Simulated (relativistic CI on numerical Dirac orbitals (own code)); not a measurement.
**Calculated levels, At XLIV**

These numbers are calculated, not measured: Dirac-Coulomb-Breit CI, separate exchange-only KLI orbitals for each configuration, model QED (radiative potential, 1s self-energy scaled to tabulated hydrogen-like ionisation energies), unscaled Slater integrals (own radial code, finite nucleus).

Configuration list (outside the closed core [Ar] 3d10): 4s²4p⁶4d⁶, 4s²4p⁶4d⁵4f, 4s²4p⁵4d⁷, 4s²4p⁴4d⁸, 4s4p⁶4d⁷, 4s4p⁶4d⁶4f, 4p⁶4d⁸, 4s4p⁵4d⁸, 4s²4p⁶4d⁵5s, 4s²4p⁶4d⁵5d, 4s²4p⁴4d⁷5s, 4s²4p⁶4d⁴5s², 4s4p⁶4d⁶5s, 4s²4p⁶4d⁵6s, 4p⁶4d⁷5s, 4p⁶4d⁷5p. Levels of other configurations are missing.

| No. | Configuration | Term | J | E (eV) | % | Next component (%) | Lifetime (s) | jj configuration (%) |
| --- | --- | --- | --- | --- | --- | --- | --- | --- |
| 41 | 4s²4p⁵4d⁷ | ³P° | 2 | 243.132 | 15 | 11 ³D° | 3.24e-11 | 4d5/2 4f5/2 (48) |
| 42 | 4s²4p⁶4d⁵4f | ⁵D° | 1 | 244.808 | 21 | 17 ³D° | 6.29e-11 | 4d5/2 4f5/2 (73) |
| 43 | 4s²4p⁶4d⁵4f | ³F° | 2 | 244.949 | 19 | 12 4s²4p⁵4d⁷ ³P° | 3.62e-11 | 4d5/2 4f5/2 (44) |
| 44 | 4s²4p⁶4d⁵4f | ³G° | 5 | 246.430 | 17 | 17 ³H° | 1.54e-10 | 4d5/2 4f5/2 (84) |
| 45 | 4s²4p⁵4d⁷ | ³F° | 4 | 247.026 | 31 | 17 ⁵D° | 2.94e-11 | 4p3/2^3 4d5/2^3 (59) |
| 46 | 4s²4p⁶4d⁵4f | ⁵D° | 0 | 248.390 | 40 | 36 ³P° | 2.35e-09 | 4d5/2 4f5/2 (89) |
| 47 | 4s²4p⁵4d⁷ | ³P° | 2 | 250.823 | 32 | 27 ¹D° | 4.74e-11 | 4p3/2^3 4d5/2^3 (89) |
| 48 | 4s²4p⁵4d⁷ | ³F° | 4 | 251.927 | 38 | 19 ⁵D° | 2.24e-11 | 4p3/2^3 4d5/2^3 (72) |
| 49 | 4s²4p⁵4d⁷ | ³D° | 3 | 256.073 | 23 | 16 ⁵P° | 3.58e-12 | 4p3/2^3 4d5/2^3 (56) |
| 50 | 4s²4p⁶4d⁵4f | ⁵G° | 6 | 256.655 | 30 | 25 ³H° | 5.02e-09 | 4d5/2 4f7/2 (90) |
| 51 | 4s²4p⁵4d⁷ | ³D° | 3 | 257.331 | 44 | 12 ³F° | 2.33e-11 | 4p3/2^3 4d5/2^3 (83) |
| 52 | 4s²4p⁶4d⁵4f | ³F° | 4 | 258.363 | 16 | 15 ⁵F° | 5.70e-12 | 4d5/2 4f7/2 (50) |
| 53 | 4s²4p⁵4d⁷ | ³P° | 1 | 259.890 | 18 | 15 4s²4p⁶4d⁵4f ⁵D° | 4.33e-12 | 4p3/2^3 4d5/2^3 (43) |
| 54 | 4s²4p⁵4d⁷ | ³D° | 1 | 261.955 | 24 | 23 ¹P° | 2.08e-11 | 4p3/2^3 4d5/2^3 (70) |
| 55 | 4s²4p⁶4d⁵4f | ³G° | 5 | 263.303 | 17 | 15 ³H° | 6.01e-12 | 4d5/2 4f7/2 (55) |
| 56 | 4s²4p⁶4d⁵4f | ⁵D° | 2 | 263.703 | 17 | 17 ³D° | 6.14e-12 | 4d5/2 4f7/2 (52) |
| 57 | 4s²4p⁶4d⁵4f | ³G° | 3 | 264.186 | 20 | 14 ³F° | 6.48e-12 | 4d5/2 4f7/2 (61) |
| 58 | 4s²4p⁶4d⁵4f | ⁵F° | 4 | 271.859 | 17 | 16 ⁵I° | 2.47e-10 | 4d3/2^3 4d5/2^2 4f5/2 (81) |
| 59 | 4s²4p⁶4d⁵4f | ⁷F° | 3 | 272.220 | 18 | 15 ³G° | 1.26e-10 | 4d3/2^3 4d5/2^2 4f5/2 (77) |
| 60 | 4s²4p⁶4d⁵4f | ⁵F° | 1 | 272.665 | 28 | 28 ³D° | 8.62e-12 | 4d5/2 4f7/2 (46) |
| 61 | 4s²4p⁵4d⁷ | ⁵G° | 5 | 272.701 | 58 | 13 ⁵F° | 5.10e-11 | 4p3/2^3 4d3/2^3 4d5/2^4 (91) |
| 62 | 4s²4p⁶4d⁵4f | ³F° | 2 | 273.289 | 13 | 12 ⁷F° | 2.57e-11 | 4d3/2^3 4d5/2^2 4f5/2 (62) |
| 63 | 4s²4p⁶4d⁵4f | ³P° | 0 | 273.506 | 31 | 21 ⁷F° | 7.49e-11 | 4d3/2^3 4d5/2^2 4f5/2 (71) |
| 64 | 4s²4p⁵4d⁷ | ³H° | 6 | 275.155 | 32 | 13 ³I° | 1.05e-10 | 4p3/2^3 4d3/2^3 4d5/2^4 (54) |
| 65 | 4s²4p⁶4d⁵4f | ⁵I° | 5 | 275.178 | 27 | 20 ³H° | 2.83e-10 | 4d3/2^3 4d5/2^2 4f5/2 (82) |
| 66 | 4s²4p⁶4d⁵4f | ³D° | 1 | 275.535 | 28 | 21 ⁷F° | 1.41e-11 | 4d3/2^3 4d5/2^2 4f5/2 (61) |
| 67 | 4s²4p⁵4d⁷ | ⁵F° | 4 | 275.935 | 29 | 18 ³G° | 3.50e-11 | 4p3/2^3 4d3/2^3 4d5/2^4 (82) |
| 68 | 4s²4p⁵4d⁷ | ³D° | 2 | 276.338 | 24 | 10 ⁵D° | 3.57e-11 | 4p3/2^3 4d3/2^3 4d5/2^4 (56) |
| 69 | 4s²4p⁶4d⁵4f | ³G° | 5 | 276.372 | 17 | 17 ⁵F° | 2.17e-10 | 4d3/2^3 4d5/2^2 4f5/2 (86) |
| 70 | 4s²4p⁶4d⁵4f | ³D° | 3 | 276.391 | 12 | 11 4s²4p⁵4d⁷ ³G° | 3.13e-11 | 4d3/2^3 4d5/2^2 4f5/2 (53) |
| 71 | 4s²4p⁵4d⁷ | ³H° | 6 | 276.477 | 17 | 17 4s²4p⁶4d⁵4f ³I° | 1.29e-10 | 4d3/2^3 4d5/2^2 4f5/2 (56) |
| 72 | 4s²4p⁶4d⁵4f | ³G° | 4 | 276.874 | 13 | 11 ⁵H° | 4.62e-11 | 4d3/2^3 4d5/2^2 4f5/2 (63) |
| 73 | 4s²4p⁶4d⁵4f | ⁵G° | 2 | 277.582 | 35 | 13 ³F° | 9.36e-11 | 4d3/2^3 4d5/2^2 4f5/2 (73) |
| 74 | 4s²4p⁶4d⁵4f | ⁵G° | 3 | 277.677 | 16 | 15 4s²4p⁵4d⁷ ³D° | 3.37e-11 | 4p3/2^3 4d3/2^3 4d5/2^4 (40) |
| 75 | 4s²4p⁵4d⁷ | ³P° | 1 | 277.931 | 36 | 11 ⁵D° | 2.23e-11 | 4p3/2^3 4d3/2^3 4d5/2^4 (72) |
| 76 | 4s²4p⁵4d⁷ | ⁵D° | 4 | 278.325 | 23 | 12 4s²4p⁶4d⁵4f ³F° | 3.59e-11 | 4p3/2^3 4d3/2^3 4d5/2^4 (49) |
| 77 | 4s²4p⁵4d⁷ | ⁵P° | 3 | 278.375 | 17 | 14 ⁵D° | 2.14e-11 | 4p3/2^3 4d3/2^3 4d5/2^4 (65) |
| 78 | 4s²4p⁶4d⁵4f | ³K° | 7 | 278.580 | 31 | 20 ⁵I° | 4.05e-09 | 4d3/2^3 4d5/2^2 4f5/2 (90) |
| 79 | 4s²4p⁶4d⁵4f | ³F° | 3 | 279.654 | 26 | 14 ⁵F° | 7.14e-11 | 4d3/2^3 4d5/2^2 4f5/2 (82) |
| 80 | 4s²4p⁶4d⁵4f | ³P° | 2 | 279.918 | 17 | 15 ³F° | 6.51e-11 | 4d3/2^3 4d5/2^2 4f5/2 (74) |
| 81 | 4s²4p⁵4d⁷ | ³F° | 4 | 280.350 | 17 | 11 ⁵D° | 3.66e-11 | 4p3/2^3 4d3/2^3 4d5/2^4 (63) |
| 82 | 4s²4p⁶4d⁵4f | ³I° | 5 | 280.448 | 17 | 13 ³H° | 2.43e-11 | 4d3/2^3 4d5/2^2 4f5/2 (48) |
| 83 | 4s²4p⁵4d⁷ | ³F° | 2 | 280.708 | 12 | 10 ⁵S° | 1.56e-11 | 4p3/2^3 4d3/2^3 4d5/2^4 (55) |
| 84 | 4s²4p⁶4d⁵4f | ⁵K° | 6 | 281.024 | 17 | 15 ³H° | 8.66e-10 | 4d3/2^3 4d5/2^2 4f5/2 (83) |
| 85 | 4s²4p⁶4d⁵4f | ³H° | 5 | 281.795 | 21 | 17 4s²4p⁵4d⁷ ³H° | 3.42e-11 | 4d3/2^3 4d5/2^2 4f5/2 (49) |

Energies count from the lowest computed level; ° marks odd parity; lifetimes are radiative, by E1, M1, E2, M2 decay to levels of this space only. Filled j subshells are mostly left out of the jj labels.

The mean weight of the leading LS term, summed over parents, in these 45 levels is 24 %, and that of the leading jj configuration (from the same eigenvectors) 66 %, so jj coupling describes them better and the LS labels are nominal.

At this charge energies of transitions that change n are usually good to better than 1 %, and those within a shell (Δn = 0) to a few per cent.

LS names give the leading component of a level, which can be under half, so a name can repeat, a term be missing and a line seem to break the LS rules.

The run behind this needed 1.3 s on one thread (processor not recorded).
